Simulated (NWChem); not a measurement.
System: BAsH₆; SMILES of its parts B.[AsH3]

NWChem input:

```
start job
memory heap 200 mb stack 900 mb global 1100 mb
geometry units angstroms noautosym nocenter noautoz
  B      0.000000     0.000000    -1.695392
  H      0.885400     0.793820    -1.963250
  H      0.244768    -1.163689    -1.963250
  H     -1.130168     0.369869    -1.963250
  As     0.000000     0.000000     0.355430
  H      1.256448    -0.415688     1.082928
  H     -0.988220    -0.880272     1.082928
  H     -0.268228     1.295960     1.082928
end
basis spherical
  * library def2-svp
end
dft
  xc hfexch
  iterations 150
  vectors input atomic output neutral.movecs
end
task dft energy
charge 1
dft
  odft
  mult 2
  vectors input atomic output cation.movecs
end
task dft energy
```

Excerpt of the output:

```
             Northwest Computational Chemistry Package (NWChem) 7.3.0
             --------------------------------------------------------

                             Geometry "geometry" -> ""
                             -------------------------

 Output coordinates in angstroms (scale by  1.889725989 to convert to a.u.)

  No.       Tag          Charge          X              Y              Z
 ---- ---------------- ---------- -------------- -------------- --------------
    1 B                    5.0000     0.00000000     0.00000000    -1.69539200
    2 H                    1.0000     0.88540000     0.79382000    -1.96325000
    3 H                    1.0000     0.24476800    -1.16368900    -1.96325000
    4 H                    1.0000    -1.13016800     0.36986900    -1.96325000
    5 As                  33.0000     0.00000000     0.00000000     0.35543000
    6 H                    1.0000     1.25644800    -0.41568800     1.08292800
    7 H                    1.0000    -0.98822000    -0.88027200     1.08292800
    8 H                    1.0000    -0.26822800     1.29596000     1.08292800

 Effective nuclear repulsion energy (a.u.)     109.2889194357

  xc_inp: hfexch multiplicative factor not found.

                                 NWChem DFT Module
                                 -----------------

 Summary of "ao basis" -> "ao basis" (spherical)
 ------------------------------------------------------------------------------
       Tag                 Description            Shells   Functions and Types
 ---------------- ------------------------------  ------  ---------------------
 B                          def2-svp                 6       14   3s2p1d
 H                          def2-svp                 3        5   2s1p
 As                         def2-svp                12       32   5s4p3d

            General Information
            -------------------
          SCF calculation type: DFT
          Wavefunction type:  closed shell.
          No. of atoms     :     8
          No. of electrons :    44
           Alpha electrons :    22
            Beta electrons :    22
          Charge           :     0
          Spin multiplicity:     1
          Use of symmetry is: off; symmetry adaption is: off
          Maximum number of iterations: 150
          AO basis - number of functions:    76
                     number of shells:    36
          Convergence on energy requested:  1.00D-06
          Convergence on density requested:  1.00D-05
          Convergence on gradient requested:  5.00D-04

              XC Information
              --------------
                     Hartree-Fock (Exact) Exchange  1.000

      Superposition of Atomic Density Guess
      -------------------------------------

 Sum of atomic energies:       -2261.35929548

      Non-variational initial energy
      ------------------------------

 Total energy =   -2262.267195
 1-e energy   =   -3366.585771
 2-e energy   =     995.029657
 HOMO         =      -0.364869
 LUMO         =       0.087995

   convergence    iter        energy       DeltaE   RMS-Dens  Diis-err
 ---------------- ----- ----------------- --------- --------- ---------
 d= 0,ls=0.0,diis     1  -2261.9855107084 -2.37D+03  7.19D-03  1.99D-01
 d= 0,ls=0.0,diis     2  -2262.0264649323 -4.10D-02  1.75D-03  2.80D-02
 d= 0,ls=0.0,diis     3  -2262.0302023492 -3.74D-03  6.73D-04  3.36D-03
 d= 0,ls=0.0,diis     4  -2262.0306933992 -4.91D-04  2.15D-04  1.40D-04
 d= 0,ls=0.0,diis     5  -2262.0307280218 -3.46D-05  7.94D-05  5.50D-06
  Resetting Diis
 d= 0,ls=0.0,diis     6  -2262.0307299764 -1.95D-06  1.51D-05  3.57D-07
 d= 0,ls=0.0,diis     7  -2262.0307300869 -1.10D-07  3.53D-06  1.78D-08

         Total DFT energy =    -2262.030730086860
      One electron energy =    -3367.161397933478
           Coulomb energy =     1083.303404673836
    Exchange-Corr. energy =      -87.461656262929
 Nuclear repulsion energy =      109.288919435711

 Numeric. integr. density =        0.000000000000

                       DFT Final Molecular Orbital Analysis
                       ------------------------------------

 Vector   20  Occ=2.000000D+00  E=-4.385344D-01
              MO Center=  2.3D-01, -2.0D-01, -1.7D+00, r^2= 2.3D+00
   Bfn.  Coefficient  Atom+Function         Bfn.  Coefficient  Atom+Function
  ----- ------------  ---------------      ----- ------------  ---------------
     5      0.370579  1 B  py                20      0.330955  3 H  s
    15     -0.262099  2 H  s                 21      0.211594  3 H  s
    16     -0.167550  2 H  s                  8     -0.127175  1 B  py
    72      0.103257  8 H  s                 73      0.091199  8 H  s
    67     -0.081419  7 H  s                 68     -0.071951  7 H  s

 Vector   21  Occ=2.000000D+00  E=-4.385344D-01
              MO Center= -2.3D-01,  2.0D-01, -1.7D+00, r^2= 2.3D+00
   Bfn.  Coefficient  Atom+Function         Bfn.  Coefficient  Atom+Function
  ----- ------------  ---------------      ----- ------------  ---------------
     4      0.370579  1 B  px                25      0.342400  4 H  s
    15     -0.230831  2 H  s                 26      0.218899  4 H  s
    16     -0.147592  2 H  s                  7     -0.127175  1 B  px
    20     -0.111569  3 H  s                 62      0.106623  6 H  s
    63      0.094195  6 H  s                 67     -0.072224  7 H  s

 Vector   22  Occ=2.000000D+00  E=-4.239870D-01
              MO Center=  6.0D-07, -3.9D-07, -6.8D-01, r^2= 2.9D+00
   Bfn.  Coefficient  Atom+Function         Bfn.  Coefficient  Atom+Function
  ----- ------------  ---------------      ----- ------------  ---------------
    43      0.374963  5 As pz                46      0.361316  5 As pz
    33     -0.309742  5 As s                  6      0.272027  1 B  pz
    40     -0.223584  5 As pz                34     -0.220700  5 As s
    32      0.183731  5 As s                  3      0.163845  1 B  s
    15      0.132607  2 H  s                 20      0.132608  3 H  s

[...]
```

Level: Hartree-Fock/def2-SVP, vertical spin-unrestricted ions. All runs use the structure optimised with PBE0/def2-SVP.
